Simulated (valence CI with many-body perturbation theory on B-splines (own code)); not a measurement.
## Cn30+: M1 decay

Computed by configuration interaction combined with many-body perturbation theory (CI+MBPT): four valence electrons over a frozen Dirac-Fock core [Xe] 4f14 5d10, a basis of 8 s, 8 p, 9 d, 9 f, 6 g, 3 h, 2 i functions for each j, with the one-electron correlation potential Σ1, the two-electron term Σ2, the three-electron term Σ3, Breit, model QED; selected CI, second order for the rest, scaled by the run's own slope (own B-spline code, finite nucleus).

No measured spectrum was set against this ion. As an estimate, large intervals hold to a few tenths of a per cent, small ones and those within an open d or f shell to about a per cent. Core correlation moves these levels by up to 14000 cm⁻¹, and in measured spectra 5 to 20 % of such shifts remained as error; rates that hang on mixing are uncertain with them. The start configuration was taken from a lighter ion of the sequence.

Lines 51 to 100 of 120 in falling wavelength, among levels below 21.542 eV, chosen from the decays that carry over 1 % of a level's rate. Wavelengths and rates use the calculated energies. Weak lines are less certain than strong ones. Lines between different terms over intervals too small for the method are left out, as are lines whose strength nearly cancels.

Levels are named by their leading jj configuration (3d3/2^4 stands for four electrons in 3d with j = 3/2), which in mixed levels can hold well under half, so a name can repeat and another be missing. Letters in brackets count levels of one name in rising energy.

| λ vac (Å) | Upper | Lower | Type | A (s⁻¹) | Branch % |
| --- | --- | --- | --- | --- | --- |
| 1760 | (5f5/2^2 5f7/2 6s) J=5 [a] | (5f5/2^3 6s) J=5 | M1 | 1.70e+02 | 1.5 |
| 1759 | (5f5/2^3 5f7/2) J=3 [a] | (5f5/2^4) J=2 | M1 | 4.19e+02 | 19.8 |
| 1735 | (5f5/2^3 5f7/2) J=5 [c] | (5f5/2^3 5f7/2) J=6 [a] | M1 | 6.49e+01 | 3.0 |
| 1733 | (5f5/2^3 5f7/2) J=2 [a] | (5f5/2^4) J=2 | M1 | 2.63e+03 | 99.7 |
| 1731 | (5f5/2^2 5f7/2^2) J=4 [a] | (5f5/2^3 5f7/2) J=3 [b] | M1 | 3.73e+02 | 2.1 |
| 1720 | (5f5/2^2 5f7/2^2) J=4 [b] | (5f5/2^3 5f7/2) J=5 [b] | M1 | 5.32e+02 | 5.1 |
| 1710 | (5f5/2^2 5f7/2^2) J=7 [a] | (5f5/2^3 5f7/2) J=6 [a] | M1 | 4.03e+03 | 63.6 |
| 1683 | (5f5/2^2 5f7/2^2) J=8 [a] | (5f5/2^3 5f7/2) J=7 | M1 | 1.77e+03 | 32.8 |
| 1669 | (5f5/2^3 5f7/2) J=3 [b] | (5f5/2^4) J=2 | M1 | 5.83e+03 | 92.8 |
| 1644 | (5f5/2^2 5f7/2^2) J=4 [a] | (5f5/2^3 5f7/2) J=3 [a] | M1 | 2.66e+03 | 14.9 |
| 1643 | (5f5/2^2 5f7/2^2) J=1 | (5f5/2^3 5f7/2) J=2 [b] | M1 | 3.24e+03 | 26.3 |
| 1636 | (5f5/2^2 5f7/2^2) J=2 [a] | (5f5/2^3 5f7/2) J=3 [b] | M1 | 2.03e+03 | 15.1 |
| 1624 | (5f5/2^2 5f7/2^2) J=5 [b] | (5f5/2^3 5f7/2) J=5 [b] | M1 | 2.16e+03 | 16.1 |
| 1596 | (5f5/2^2 5f7/2^2) J=3 [a] | (5f5/2^3 5f7/2) J=3 [b] | M1 | 1.16e+02 | 1.1 |
| 1588 | (5f5/2^2 5f7/2^2) J=2 [b] | (5f5/2^3 5f7/2) J=2 [b] | M1 | 4.51e+03 | 50.2 |
| 1577 | (5f5/2^2 5f7/2^2) J=6 [b] | (5f5/2^3 5f7/2) J=5 [b] | M1 | 1.80e+03 | 35.5 |
| 1565 | (5f5/2^3 5f7/2) J=5 [c] | (5f5/2^3 5f7/2) J=4 [a] | M1 | 3.15e+02 | 14.3 |
| 1558 | (5f5/2^2 5f7/2^2) J=2 [a] | (5f5/2^3 5f7/2) J=3 [a] | M1 | 1.71e+03 | 12.7 |
| 1542 | (5f5/2^2 5f7/2^2) J=3 [a] | (5f5/2^3 5f7/2) J=2 [a] | M1 | 5.12e+03 | 47.1 |
| 1532 | (5f5/2^3 5f7/2) J=3 [c] | (5f5/2^3 5f7/2) J=4 [a] | M1 | 2.27e+01 | 1.5 |
| 1522 | (5f5/2^2 5f7/2^2) J=3 [a] | (5f5/2^3 5f7/2) J=3 [a] | M1 | 2.97e+03 | 27.3 |
| 1520 | (5f5/2^3 5f7/2) J=2 [b] | (5f5/2^4) J=2 | M1 | 1.05e+03 | 98.0 |
| 1500 | (5f5/2^3 5f7/2) J=4 [c] | (5f5/2^3 5f7/2) J=5 [a] | M1 | 2.64e+01 | 1.4 |
| 1494 | (5f5/2^2 5f7/2 6s) J=1 | (5f5/2^3 6s) J=1 | M1 | 3.42e+03 | 3.1 |
| 1492 | (5f5/2^3 5f7/2) J=4 [a] | (5f5/2^4) J=4 | M1 | 5.06e+03 | 99.5 |
| 1489 | (5f5/2^2 5f7/2^2) J=6 [a] | (5f5/2^3 5f7/2) J=5 [a] | M1 | 1.03e+04 | 92.1 |
| 1478 | (5f5/2^2 5f7/2^2) J=5 [a] | (5f5/2^3 5f7/2) J=6 [a] | M1 | 2.86e+02 | 2.7 |
| 1453 | (5f5/2^2 5f7/2^2) J=2 [b] | (5f5/2^3 5f7/2) J=3 [b] | M1 | 8.90e+02 | 9.9 |
| 1443 | (5f5/2^2 5f7/2 6s) J=5 [a] | (5f5/2^3 6s) J=4 | M1 | 6.72e+03 | 58.4 |
| 1434 | (5f5/2^2 5f7/2^2) J=2 [c] | (5f5/2^3 5f7/2) J=2 [b] | M1 | 7.99e+02 | 2.2 |
| 1412 | (5f5/2^2 5f7/2^2) J=9 | (5f5/2^3 5f7/2) J=8 | M1 | 4.41e+03 | 99.5 |
| 1409 | (5f5/2^2 5f7/2^2) J=4 [a] | (5f5/2^3 5f7/2) J=4 [a] | M1 | 7.06e+03 | 39.5 |
| 1408 | (5f5/2^2 5f7/2^2) J=2 [a] | (5f5/2^3 5f7/2) J=1 [a] | M1 | 6.55e+03 | 48.8 |
| 1408 | (5f5/2^2 5f7/2^2) J=2 [b] | (5f5/2^3 5f7/2) J=2 [a] | M1 | 2.36e+03 | 26.2 |
| 1387 | (5f5/2^3 5f7/2) J=6 [b] | (5f5/2^3 5f7/2) J=5 [a] | M1 | 8.31e+02 | 39.8 |
| 1384 | (5f5/2^2 5f7/2^2) J=4 [b] | (5f5/2^3 5f7/2) J=3 [b] | M1 | 1.94e+03 | 18.4 |
| 1353 | (5f5/2^2 5f7/2^2) J=5 [a] | (5f5/2^3 5f7/2) J=4 [a] | M1 | 5.64e+03 | 54.2 |
| 1334 | (5f5/2^2 5f7/2 6s) J=5 [b] | (5f5/2^3 6s) J=5 | M1 | 3.98e+03 | 10.2 |
| 1327 | (5f5/2^2 5f7/2^2) J=4 [b] | (5f5/2^3 5f7/2) J=3 [a] | M1 | 1.93e+03 | 18.4 |
| 1327 | (5f5/2^2 5f7/2^2) J=8 [b] | (5f5/2^3 5f7/2) J=7 | M1 | 2.23e+03 | 95.8 |
| 1323 | (5f5/2^2 5f7/2^2) J=2 [c] | (5f5/2^3 5f7/2) J=3 [b] | M1 | 1.79e+03 | 4.8 |
| 1318 | (5f5/2^2 5f7/2^2) J=3 [a] | (5f5/2^3 5f7/2) J=4 [a] | M1 | 3.51e+02 | 3.2 |
| 1305 | (5f5/2^2 5f7/2^2) J=1 | (5f5/2^3 5f7/2) J=1 [a] | M1 | 3.55e+03 | 28.8 |
| 1304 | (5f5/2^3 5f7/2) J=5 [c] | (5f5/2^3 5f7/2) J=5 [a] | M1 | 1.86e+02 | 8.5 |
| 1295 | (5f5/2^3 5f7/2) J=3 [a] | (5f5/2^4) J=4 | M1 | 1.67e+03 | 79.1 |
| 1286 | (5f5/2^2 5f7/2^2) J=2 [c] | (5f5/2^3 5f7/2) J=2 [a] | M1 | 2.80e+03 | 7.6 |
| 1271 | (5f5/2^2 5f7/2^2) J=2 [c] | (5f5/2^3 5f7/2) J=3 [a] | M1 | 2.76e+03 | 7.5 |
| 1252 | (5f5/2^2 5f7/2^2) J=6 [b] | (5f5/2^3 5f7/2) J=7 | M1 | 7.46e+01 | 1.5 |
| 1246 | (5f5/2^3 5f7/2) J=3 [b] | (5f5/2^4) J=4 | M1 | 4.44e+02 | 7.1 |
| 1227 | (5f5/2^2 5f7/2 6s) J=4 [a] | (5f5/2^3 6s) J=4 | M1 | 4.03e+03 | 10.7 |

Run time: the run behind this needed 6.7 min (wall time) on one thread of Intel Xeon at 2.3 GHz. The host was shared with other jobs.
